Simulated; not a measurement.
Polarisability of the bohrium ion Bh+, [Rn] 5f14 6d4 7s2, at imaginary frequency. All-electron calculation, scalar-relativistic Kohn-Sham, PBE, spin-unpolarised, spherical densities, finite nucleus; Fermi nuclear charge, rms radius 5.97 fm (estimated from 0.836 A^(1/3) + 0.57 fm). Program: a radial shooting solver on a logarithmic mesh with Libxc functionals. Response by self-consistent Sternheimer equations with the Hartree and adiabatic LDA kernel, the relativistic mass of each level held fixed and spin-orbit coupling left out.

w (hartree)  alpha1(iw) (bohr^3)
0.00266                    32.08
0.0143                     32.03
0.0360                     31.77
0.0697                     30.96
0.118                      29.13
0.186                      25.90
0.280                      21.38
0.413                      16.31
0.605                      11.59
0.892                      7.733
1.35                       4.841
2.12                       2.792
3.59                       1.416
6.94                      0.5621
17.5                      0.1287

Static values: alpha1 = 32.08 bohr^3 (4.753 angstrom^3; uncoupled 62.86). C6 = 348.4, triple-dipole C9 = 7665 atomic units. One-pole (London) frequency 4 C6 / (3 alpha1^2) = 0.451 hartree, against 0.478 for minus the highest occupied eigenvalue.

Cost: the run behind this took 1.4 s (wall time) on one thread (processor not recorded).
